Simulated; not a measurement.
The numbers below are computed, except where a source is named.
Species: Np II. Configuration: [Rn] 5f4 6d1 7s1. Level of theory: Dirac Kohn-Sham, LDA (Slater exchange, Perdew-Wang correlation), spin-unpolarised, spherical densities, finite nucleus; open shells are shared between the two j in proportion to 2j + 1; Fermi nuclear charge, rms radius 5.7436 fm (a radial shooting solver on a logarithmic mesh with Libxc functionals).

Radial electron density D(r) = 4 pi r^2 rho(r):

| r (bohr) | D(r) (e/bohr) |
|---|---|
| 0.001688 | 46.28 |
| 0.001997 | 55.99 |
| 0.002343 | 66.44 |
| 0.00275 | 77.96 |
| 0.003253 | 90.92 |
| 0.003817 | 103.6 |
| 0.004515 | 116.6 |
| 0.005299 | 127.8 |
| 0.006268 | 137.2 |
| 0.007356 | 143.1 |
| 0.008701 | 145.1 |
| 0.01021 | 143.1 |
| 0.01198 | 138.2 |
| 0.01418 | 131.8 |
| 0.01663 | 127.5 |
| 0.01968 | 128.3 |
| 0.02309 | 136.0 |
| 0.02732 | 150.6 |
| 0.03206 | 166.7 |
| 0.03792 | 178.6 |
| 0.0445 | 179.3 |
| 0.05222 | 168.9 |
| 0.06177 | 153.4 |
| 0.07249 | 145.9 |
| 0.08575 | 153.1 |
| 0.1006 | 168.5 |
| 0.119 | 175.3 |
| 0.1397 | 160.2 |
| 0.1653 | 129.8 |
| 0.1939 | 110.2 |
| 0.2276 | 112.8 |
| 0.2692 | 125.5 |
| 0.3159 | 122.5 |
| 0.3737 | 96.32 |
| 0.4386 | 66.05 |
| 0.5188 | 47.11 |
| 0.6088 | 41.43 |
| 0.7202 | 37.51 |
| 0.8451 | 30.33 |
| 0.9918 | 22.12 |
| 1.173 | 15.86 |
| 1.377 | 12.20 |
| 1.629 | 9.156 |
| 1.911 | 6.354 |
| 2.261 | 3.849 |
| 2.653 | 2.227 |
| 3.138 | 1.255 |
| 3.683 | 0.7428 |
| 4.322 | 0.4195 |
| 5.113 | 0.1967 |
| 6 | 0.07572 |
| 7.097 | 0.02042 |
| 8.329 | 0.004166 |
| 9.853 | 0.0005221 |

D(r) has 4 maxima, at r = 0.00863, 0.0414, 0.116, 0.287 bohr, and minima at 0.0177, 0.0731, 0.205 bohr, inside which lie 2.07, 10.89, 30.17 electrons.

The run behind this took 0.24 s of wall time on one thread of Intel Xeon Platinum 8559C. The host was shared, so the time is rough.
